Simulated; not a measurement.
Reactions of CH5AlO2Si (`O=[CH][Al]([OH])[SiH3]`).

Isolated molecules relaxed with PBE0-D4/def2-TZVP; ΔE leaves out vibrations. CCSD(T)/CBS is the MP2 limit (def2-TZVPP, def2-QZVPP) plus CCSD(T) − MP2 in def2-TZVPP, frozen cores. This one scheme is used for every species. DFT in def2-TZVPP. One conformer a species, not always the lowest.

| reaction | ωB97M-V (kJ/mol) | r2SCAN-D4 (kJ/mol) | MP2/CBS(def2) (kJ/mol) | CCSD(T)/CBS(def2) (kJ/mol) |
| --- | --- | --- | --- | --- |
| `O=[CH][Al]([OH])[SiH3]` + `C=C[Si](N)(O)O` → `C=C[Si](O)(O)[SiH3]` + `[NH2][Al]([OH])[CH]=O` | -10 | -14 | -14 | -11 |
| `O=[CH][Al]([OH])[SiH3]` + `BNC=C` → `BN([SiH3])C=C` + `O=[CH][AlH][OH]` | -27 | -14 | -36 | -25 |
| `O=[CH][Al]([OH])[SiH3]` + `CCF` → `[OH][Al]([F])[SiH3]` + `CCC=O` | -276 | -281 | -298 | -284 |
| `O=[CH][Al]([OH])[SiH3]` + H–F → `[OH][Al]([F])[SiH3]` + `C=O` | -210 | -214 | -213 | -209 |

Largest T1 diagnostic: 0.016, for `O=[CH][Al]([OH])[SiH3]`.

Wall times of runs on species here: PBE0-D4/def2-TZVP vibrational analysis (10 runs), 1.2 s to 3 min each. They ran on 2 to 4 threads of various AMD EPYC, Arm Neoverse and Intel Xeon processors (where recorded), plus one NVIDIA H100 GPU for one of the runs. Some shared hosts and GPUs; development build.
